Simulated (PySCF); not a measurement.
**How methods differ on the ionisation energy of Sg(86+)**

Sg(86+) [Ar] 3d2 (3F) → Sg(87+) [Ar] 3d1 (2D), as a difference of total energies. Calculation: PySCF 2.14, in an even-tempered Gaussian basis (16 s from 34 bohr⁻², ratio 2.5; 13 p from 44 bohr⁻², ratio 2.5; 7 d from 44 bohr⁻², ratio 2.5; 4 f from 150 bohr⁻², ratio 2.7; 3 g from 230 bohr⁻², ratio 2.7); the spin-free X2C one-electron Hamiltonian (Gaussian nucleus). Correlated levels: outer shells: [Ne] frozen; virtual orbitals above 40 to 60 times the deepest correlated orbital energy dropped. The calculations carry no spin-orbit coupling.

```json
{"method": "UHF", "ionisation energy (eV)": "12552.5"}
{"method": "LDA", "ionisation energy (eV)": "12547.3"}
{"method": "PBE", "ionisation energy (eV)": "12550.3"}
{"method": "PBE0", "ionisation energy (eV)": "12551.3"}
{"method": "r2SCAN", "ionisation energy (eV)": "12554.3"}
{"method": "r2SCANh", "ionisation energy (eV)": "12554.3"}
{"method": "M06-L", "ionisation energy (eV)": "12553.7"}
{"method": "MP2 (outer shells)", "ionisation energy (eV)": "12552.3"}
{"method": "SCS-MP2 (outer shells)", "ionisation energy (eV)": "12552.3"}
```

Spin-orbit coupling is strong in these open shells (close to jj coupling). The scalar numbers leave it out and a first-order estimate fails, so it can dominate the gap to the real levels.

Breit and QED terms and the two-electron picture change are absent.

For comparison: 12780 ± 240 eV (theoretical estimate listed by NIST; NIST Atomic Spectra Database, ionization energies).
